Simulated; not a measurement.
Relative stability

The two ends of one reaction step of CH₅Cl₂NSi, closed shell (PBE0-D4/def2-TZVP).

A:

```
atom    x (Å)    y (Å)    z (Å)
 Si1  -1.6315   0.5722  -0.0242
  C2   1.7177  -0.3924   0.2442
  N3  -2.1659  -0.7852  -0.6272
  H4   0.8942  -1.0191  -0.1022
 Cl5  -1.0720   2.3088  -0.9015
 Cl6  -1.4658   0.7821   1.9630
  H7   1.5896   0.6323  -0.1077
  H8   1.7492  -0.4017   1.3330
  H9   2.6533  -0.7861  -0.1520
 H10  -2.2689  -0.9109  -1.6252
```

B:

| atom | x (Å) | y (Å) | z (Å) |
| --- | --- | --- | --- |
| Si1 | -0.4340 | 0.3805 | 0.0577 |
| C2 | 1.3551 | 0.1303 | 0.4334 |
| N3 | -1.1379 | -1.0226 | -0.5889 |
| H4 | -0.7205 | -1.4656 | -1.3926 |
| Cl5 | -0.5871 | 2.0290 | -1.1780 |
| Cl6 | -1.5037 | 0.8295 | 1.7471 |
| H7 | 1.7915 | 1.0442 | 0.8395 |
| H8 | 1.4775 | -0.6766 | 1.1585 |
| H9 | 1.8998 | -0.1296 | -0.4781 |
| H10 | -2.1409 | -1.1190 | -0.5983 |

Computed with an electronic-structure code (basis: def2-TZVPP); correlated methods freeze the cores. B3LYP uses VWN-RPA correlation.

Q: Which structure is lower at CCSD(T), and by how much? (To be estimated.)

A: By the calculation: B, by 57.24 kcal/mol (electronic energy, against the other). By their contacts, A is a complex of SiNHCl₂ ([NH][Si]([Cl])[Cl]) + CH₄ and B is CH₅Cl₂NSi ([CH3][Si]([NH2])([Cl])[Cl]).

All methods give the same order:

```tsv
method	E(B) − E(A) (kcal/mol)
SPW92	-60.42
PBE-D4	-53.65
BLYP-D4	-49.74
r2SCAN-D4	-57.19
B97M-V	-56.24
PBE0-D4	-60.02
B3LYP-D4	-55.40
r2SCAN0-D4	-61.69
BHLYP-D4	-61.86
CAM-B3LYP-D4	-59.27
wB97X-V	-61.16
wB97M-V	-59.46
B2PLYP	-55.42
PBE-QIDH	-62.19
RPA on PBE	-53.60
HF	-63.82
MP2	-57.71
CCSD	-59.22
CCSD(T)	-57.24
```

T1 diagnostic: at most 0.013.

Labels in which every atom is bracketed show which atoms are joined, not bond orders.

For scale, one of the runs: CCSD(T)/def2-TZVPP, 258 basis functions, launched by `dft run in.yaml --threads 8 --pin off --events-out ev --progress --plain --max-ram 19148MiB`. Hardware: 8 CPU threads of an Arm Neoverse V1, shared host. Wall time 100 s; peak host memory 5.6 GiB.
